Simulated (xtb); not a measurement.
CI3, SMILES I[C-](I)I, charge -1. All values are semi-empirical tight-binding results from xtb (GFN2-xTB unless named), good for trends rather than for accurate numbers. Geometry optimised at GFN2-xTB.

Optimised geometry:

```xyz
4

C      0.0000     0.0000    -0.7961
I      1.7985     1.0384     0.0300
I     -1.7985     1.0384     0.0300
I      0.0000    -2.0768     0.0300
```
Charge -1, spin multiplicity 1.

Estimate the properties. (An estimate is asked for; the answer gives what the named calculation found.)


```yaml
point_group_as_xtb_finds_it: C3v
orbital_gap: 2.97 eV
zero_point_energy: 2.4 kcal/mol
G − E(el) at 298.15 K (modified RRHO): -19.1 kcal/mol
static polarisability (D4 model): 111.9 bohr³
solvation energy, GFN2-xTB/ALPB(water): -42.9 kcal/mol
solvation energy, GFN2-xTB/ALPB(dmf): -49.9 kcal/mol
```

Give the atomic charges and the Wiberg bond orders between heavy atoms. (An estimate is asked for; the answer gives what the named calculation found.)

charges (e) C1 -0.09, I2 -0.30, I3 -0.30, I4 -0.30. Bond orders C1–I2 1.01, C1–I3 1.01, C1–I4 1.01.
